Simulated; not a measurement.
HfO$_{2}$, charge -2, singlet, at a GFN2-xTB geometry of the parent state (such geometries of metal compounds can be far from the true shape) (the multiplicity is a formal guess) (core potentials on Hf) (a gas-phase anion, which may not be bound at this level); SVWN5/def2-SVP.

Input for the program:
Input:
```yaml
crystal:
  periodic: [false, false, false]
  atoms:
    - {symbol: Hf, position_ang: [0.07930449, -0.00091257, 0.09359019]}
    - {symbol: O, position_ang: [0.87529993, 0.28197236, -1.46253691]}
    - {symbol: O, position_ang: [-1.58904031, -0.27375928, 0.62022524]}
basis:
  gaussian:
    orbitals: def2-SVP
hamiltonian:
  xc: {name: SVWN5}
total_charge: -2
```

It wrote (shortened):

```
Functional definition: SVWN5
600 factors; their error is unknown
mean field evaluation 1: about -5309.5011 eV, gradient 1.4e2 eV
mean field evaluation 2: about -5223.1377 eV, gradient 2.5e2 eV
mean field evaluation 4: about -5361.6396 eV, gradient 3.2e1 eV
mean field evaluation 8: about -5364.1900 eV, gradient 6.4e-1 eV
mean field evaluation 16: about -5364.1402 eV, gradient 6.6e-4 eV
mean field evaluation 32: about -5356.4238 eV, gradient 8.4e0 eV
mean field -5364.14018143 eV, -197.1285157227 hartree, gradient 9.8e-6 eV, S^2 0.000000; 2 other end points of the search recorded, 0 dependent functions left out
reference -5364.14021151 eV, -197.1285168281 hartree; 15, 15 occupied and 45, 45 virtual orbitals, 600 factors
Total energy: -5364.14021151 eV, -197.1285168281 hartree
```
